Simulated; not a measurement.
Born–Oppenheimer molecular dynamics of ClGe2H7O (11 atoms, charge 0, multiplicity 1). It starts at the highest image of a converged band. Of that band: Neighbouring images differ by up to 2.1 eV, so the band resolves the path poorly. A vibrational analysis at the climbing image gives one clearly imaginary mode, 1248i cm⁻¹: a first-order saddle point.

The calculation used an electronic-structure code, RKS PBE-D4/def2-SVP.

* ensemble: NVE (velocity Verlet)
* time step: 0.5 fs
* steps asked: 200
* starting velocities drawn for: 300 K
* seed: 4790

First frame:

```xyz
11
Properties=species:S:1:pos:R:3
Ge 0.096 -0.290 0.061
Ge 0.181 0.117 2.754
H -1.111 -0.202 3.556
H 1.393 -0.504 3.519
H 0.378 1.659 2.763
H 1.598 0.018 -0.076
O -1.341 0.777 0.210
H -1.836 0.674 -0.633
Cl -0.457 -1.006 -2.019
H 0.120 -2.030 0.529
H 0.066 -1.407 1.365
```

(1) How far do the bonds stretch over the last three quarters of this one trajectory? (Pairs bonded in most of those frames.)

Answers

(1) 
| bond | mean (Å) | spread (Å) | shortest | longest |
| --- | --- | --- | --- | --- |
| Ge1–H6 | 1.547 | 0.014 | 1.51 | 1.58 |
| Ge1–O7 | 1.813 | 0.029 | 1.76 | 1.85 |
| Ge1–Cl9 | 2.190 | 0.059 | 2.11 | 2.29 |
| Ge1–H10 | 1.571 | 0.110 | 1.40 | 1.73 |
| Ge2–H3 | 1.555 | 0.024 | 1.52 | 1.60 |
| Ge2–H4 | 1.557 | 0.017 | 1.52 | 1.58 |
| Ge2–H5 | 1.544 | 0.058 | 1.45 | 1.65 |
| Ge2–H11 | 1.587 | 0.150 | 1.36 | 1.80 |
| O7–H8 | 0.978 | 0.004 | 0.97 | 0.99 |

Pairs bonded in part of these frames only: Ge1–Ge2 6 %.

Mean temperature of the second half: 1821 K. The conserved energy stayed within 0.41 meV per atom of its start (net change -0.09 meV per atom), so the integration is sound. The kinetic energy rose, since the run started high on the potential surface and went downhill. It ends in pieces (ClGeH3O + GeH4), so much of that is their flight and rotation, not heat. A run of 0.1 ps of so small a system gives no equilibrium averages. The orbitals stay closed-shell, which can raise the energy where a bond breaks towards radicals; this wasn't checked here.

Time of the run: 5 min on 4 threads of Arm Neoverse V1 (shared host), peak memory 0.23 GiB.
